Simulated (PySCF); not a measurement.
Intended: ClSi (SMILES [Si]Cl), doublet, at a GFN2-xTB geometry, DF-MP2/aug-cc-pVDZ run with PySCF.

Input for PySCF:
```python
from pyscf import gto, scf, mp

mol = gto.Mole()
mol.atom = '''
    Si   -0.00000000   -0.00000000   -1.16386787
    Cl    0.00000000    0.00000000    0.95847942
'''
mol.basis = 'aug-cc-pvdz'
mol.spin = 1
mol.verbose = 3
mol.build()

mf = scf.UHF(mol)
mf = mf.density_fit(auxbasis='def2-universal-jkfit')
mf.kernel()

pt = mp.MP2(mf)
pt.kernel()
pt.frozen = 10
print('E(MP2) = %.10f' % pt.e_tot)
```

What the program printed (banner, timings and long lists left out):

```
converged SCF energy = -748.430344895206  <S^2> = 0.7718682  2S+1 = 2.0217499
E(DFUMP2) = -748.651336471053  E_corr = -0.220991575846838
E(SCS-DFUMP2) = -748.646181134536  E_corr = -0.215836239329466
E(MP2) = -748.6513364711
```

Q: Diagnose this run.

A: frozen was set behind kernel(). The run ends without an error, but with the wrong result: -748.65134 Eh against -748.63748 Eh for the correct input (-8.69 kcal/mol). Signs: MP2 correlation energy -0.2210 Eh in place of -0.2071 Eh. Mend: set it ahead of kernel().
```diff
-pt = mp.MP2(mf)
+pt = mp.MP2(mf, frozen=10)
 pt.kernel()
-pt.frozen = 10
 print('E(MP2) = %.10f' % pt.e_tot)
```
